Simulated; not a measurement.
A set of 12 reactions (group exchange), with CCSD(T)/CBS values in kJ/mol:

| reaction | ΔE |
| --- | --- |
| `C=CC(C)(F)Cl` + `C[CH2][Zn][F]` → `C[CH](C)[Zn][F]` + `C=CC(F)Cl` | 31.6 |
| `B[S][GaH][Cl]` + `C#N` → `N#[C][GaH][Cl]` + `BS` | 44.5 |
| `BCCO` + `CCCCC(C)(C)C` → `CBCCO` + `CCCCC(C)C` | -43.6 |
| `[CH3][AlH][CH2]Br` + BH₃ → `B[CH2][AlH][CH3]` + HBr | -106.7 |
| `BCCO` + `CO[SiH](O)C=O` → `B[SiH](O)C=O` + `COCCO` | 198.5 |
| `[SeH][SiH]([SeH])[SeH]` + `OC(S)S` → `OC(S)(S)[SeH]` + `[SeH][SiH2][SeH]` | 121.6 |
| `[OH][Al]([OH])[F]` + `BC` → `C[BH][Al]([OH])[F]` + H₂O | 153.6 |
| `ClC1(Cl)C[SiH2]1` + CH₄ → `CC1(Cl)C[SiH2]1` + HCl | -33.9 |
| `CB(O)SCO` + `NCCO` → `CB(O)CO` + `NCSCO` | 85.7 |
| `F[B]([AlH2])[SiH3]` + `C#CCC` → `C[B](F)[AlH2]` + `C#CC[SiH3]` | -76.0 |
| `[SiH3][SiH2][BH][GeH3]` + CH₃NH₂ → `N[SiH2][SiH3]` + `C[BH][GeH3]` | -130.2 |
| `BB1CN1` + `[CH3][SnH3]` → `B[CH2][SnH3]` + `B1CN1` | -36.9 |

Program: an electronic-structure code. Geometries: PBE0-D4/def2-TZVP. ΔE: electronic, gas phase. CCSD(T)/CBS adds triple-zeta CCSD(T) − MP2 to the extrapolated MP2 energy (def2 sets, frozen cores). This one scheme is used for every species. DFT in def2-TZVPP. B3LYP here is the variant with VWN-RPA as its local correlation; programs differ in this. Elements past krypton have def2 core potentials. For Br, Ga, Ge, Se, Sn outer-core shells are correlated without core-valence functions, which leaves a few kJ/mol of doubt a bond. Scalar relativity is left out up to krypton. Each species was taken in one conformer, which may not be the lowest.

**Question.** Give the mean, mean absolute and largest difference (level minus CCSD(T)/CBS, kJ/mol) for: r2SCAN-D4, PBE0-D4, B3LYP-D4, ωB97X-V, ωB97M-V, B2PLYP, r2SCAN, PBE0, B3LYP, MP2/def2-TZVPP, SCS-MP2/def2-TZVPP, HF/def2-QZVPP, MP2/def2-QZVPP, CCSD/CBS(def2). (An estimate is asked.)

**Answer.** The calculation gave: 
| level | mean | mean absolute | largest |
| --- | --- | --- | --- |
| r2SCAN-D4 | -0.7 | 4.8 | -11.1 |
| PBE0-D4 | -1.5 | 6.2 | -13.8 |
| B3LYP-D4 | -0.3 | 3.5 | 8.8 |
| ωB97X-V | -0.5 | 2.6 | 7.8 |
| ωB97M-V | -1.5 | 3.1 | -5.8 |
| B2PLYP | -0.4 | 3.8 | 9.4 |
| r2SCAN | -0.9 | 5.1 | -11.1 |
| PBE0 | -2.1 | 6.9 | -14.1 |
| B3LYP | -1.4 | 6.2 | -14.1 |
| MP2/def2-TZVPP | 0.2 | 4.9 | 12.1 |
| SCS-MP2/def2-TZVPP | 0.6 | 4.4 | 13.1 |
| HF/def2-QZVPP | 2.6 | 9.8 | 22.9 |
| MP2/def2-QZVPP | 0.5 | 4.9 | 11.8 |
| CCSD/CBS(def2) | 0.2 | 1.9 | 3.3 |

The largest T1 diagnostic in the set is 0.016, for `B[SiH](O)C=O` (customary mark 0.02).

CCSD(T)/CBS is a level of theory with its own doubt, and the functionals carry their triple-zeta basis error, so these figures describe this set and don't rank the functionals.

Wall-clock times of runs on species here (2 to 26 atoms): PBE0-D4/def2-TZVPP single point (47 runs), 0.2 to 20 s each on 2 to 8 threads, plus one NVIDIA H100 GPU for 3 of the runs; CCSD(T)/def2-QZVPP single point (12 runs), 0.95 s to 8.6 min each on 2 threads, plus one NVIDIA H100 GPU for 4 of the runs; MP2/def2-QZVPP single point (33 runs), 4.7 to 85 s each on 2 to 6 threads, plus one NVIDIA H100 GPU for 5 of the runs; PBE0-D4/def2-TZVP vibrational analysis (32 runs), 0.8 s to 8.5 min each on 2 to 8 threads. They ran on various AMD EPYC, Arm Neoverse and Intel Xeon processors (where recorded). Some hosts and some GPUs were shared, so the times are rough. The program was a development build.
